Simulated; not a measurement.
`CB[CH2][SbH][GaH][OH]`, 15 atoms. Charge 0, multiplicity 1. Correlated methods include outer-core shells of Ga, Sb, which these sets cover unevenly. Scalar relativity is left out up to krypton. Sb: def2 effective core potential. Hardware: A = 2 threads of an AMD EPYC 7R13 on a shared host and a share of an NVIDIA H100 80 GB; B = 2 threads of an AMD EPYC 7R13 on a shared host. Correlated methods freeze the cores. Open-shell runs search over several starts.

(1) Give the basis size and wall time and peak host memory of each of these runs. RHF-CCSD(T)/def2-SVP energy [A]; RKS ωB97M-V/def2-QZVPP energy [A]; RKS PBE0-D4/def2-TZVPP energy [A]; RHF-CCSD(T)/def2-TZVPP energy [A]; UKS PBE-D4/def2-TZVPP energy of the cation [A]; RKS PBE0-D4/def2-TZVP relaxation (22 steps) [A]; RKS PBE0-D4/def2-SVP energy [B]; direct RPA on PBE orbitals/def2-TZVPP energy [A]; RKS PBE0-D4/def2-QZVPP energy [A]; RKS BLYP-D4/def2-TZVPP energy [A]; UKS r2SCAN-D4/def2-TZVPP energy of the cation [A]; RKS ωB97M-V/def2-SVP energy [B]. (Best estimate.)

Answers

(1) Computed: Other jobs shared the machine, so times are rough.

| level | job | functions | wall time | peak host memory (GiB) |
| --- | --- | --- | --- | --- |
| direct RPA on PBE orbitals/def2-TZVPP | energy [A] | 348 | 4.6 s | 1.7 |
| RKS PBE0-D4/def2-SVP | energy [B] | 159 | 5 s | 0.54 |
| RKS PBE0-D4/def2-QZVPP | energy [A] | 669 | 5.5 s | 1.2 |
| UKS PBE-D4/def2-TZVPP | energy of the cation [A] | 348 | 7 s | 0.97 |
| RKS ωB97M-V/def2-QZVPP | energy [A] | 669 | 9 s | 1.4 |
| RKS PBE0-D4/def2-TZVPP | energy [A] | 348 | 11 s | 0.88 |
| UKS r2SCAN-D4/def2-TZVPP | energy of the cation [A] | 348 | 12 s | 1.1 |
| RKS BLYP-D4/def2-TZVPP | energy [A] | 348 | 13 s | 0.88 |
| RHF-CCSD(T)/def2-SVP | energy [A] | 159 | 15 s | 0.9 |
| RKS ωB97M-V/def2-SVP | energy [B] | 159 | 16 s | 0.76 |
| RKS PBE0-D4/def2-TZVP | relaxation (22 steps) [A] | 276 | 63 s | 0.98 |
| RHF-CCSD(T)/def2-TZVPP | energy [A] | 348 | 2.6 min | 1.6 |
